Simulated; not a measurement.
Reactions of C2H7GeN, SMILES `C[N](C)[GeH]`.

Isolated molecules relaxed with PBE0-D4/def2-TZVP; ΔE leaves out vibrations. CCSD(T)/CBS is the MP2 limit (def2-TZVPP, def2-QZVPP) plus CCSD(T) − MP2 in def2-TZVPP, frozen cores. This one scheme is used for every species, atoms too. Functionals use def2-TZVPP. No spin–orbit coupling; open shells (•) take unrestricted orbitals. Spin–orbit coupling would lower the free atoms: a little for C; clearly for Ge. For Ge outer-core shells are correlated without core-valence functions, so the limit isn't a true one: a few kJ/mol of doubt a bond, and 10 to 20 or more in all where bonds break to atoms. Scalar relativity is left out up to krypton. One conformer a species, not always the lowest.

```tsv
reaction	PBE0-D4 (eV)	CCSD/CBS(def2) (eV)	r2SCAN-D4 (eV)
`C[N](C)[GeH]` + silanol → `[SiH3][O][GeH]` + dimethylamine	0.04	0.01	0.06
`C[N](C)[GeH]` + H₂ → `[GeH2]` + dimethylamine	0.78	0.76	0.92
`C[N](C)[GeH]` + NH₃ → `[NH2][GeH]` + dimethylamine	0.13	0.13	0.15
`C[N](C)[GeH]` → `C=[N][GeH2][CH3]`	0.04	-0.07	-0.06
`C[N](C)[GeH]` → `C=C[NH][GeH3]`	0.13	0.11	0.05
`C[N](C)[GeH]` → 2 C• + Ge• + 7 H• + N•	40.09	39.48	39.98
`C[N](C)[GeH]` → `C/N=[CH]\[GeH3]`	0.71	0.71	0.63
`C[N](C)[GeH]` + CH₃OH → `C[O][GeH]` + dimethylamine	0.05	0.05	0.04
`C[N](C)[GeH]` → `C1[CH2][GeH2][NH]1`	0.09	0.09	0.12
`C[N](C)[GeH]` + H₂S → `[SH][GeH]` + dimethylamine	-0.25	-0.16	-0.20
```

(1) Give the CCSD(T)/CBS values in the same order. (An estimate is asked.)

Largest T1 diagnostic: 0.016, for `C[O][GeH]`.

Results:

(1) Computed: 0.07, 0.88, 0.18, -0.06, 0.13, 40.08, 0.70, 0.08, 0.11, -0.12 eV.

Wall times of runs on species here (2 to 11 atoms): PBE0-D4/def2-TZVPP single point (16 runs), 0.05 to 2.8 s each; PBE0-D4/def2-TZVP relaxation (16 runs), 0.15 to 63 s each; MP2/def2-QZVPP single point (9 runs), 4.3 to 32 s each; PBE0-D4/def2-TZVP vibrational analysis (14 runs), 0.15 s to 2.2 min each. They ran on 2 to 4 threads of various AMD EPYC, Arm Neoverse and Intel Xeon processors (where recorded). Some hosts were shared, and the program was a development build.
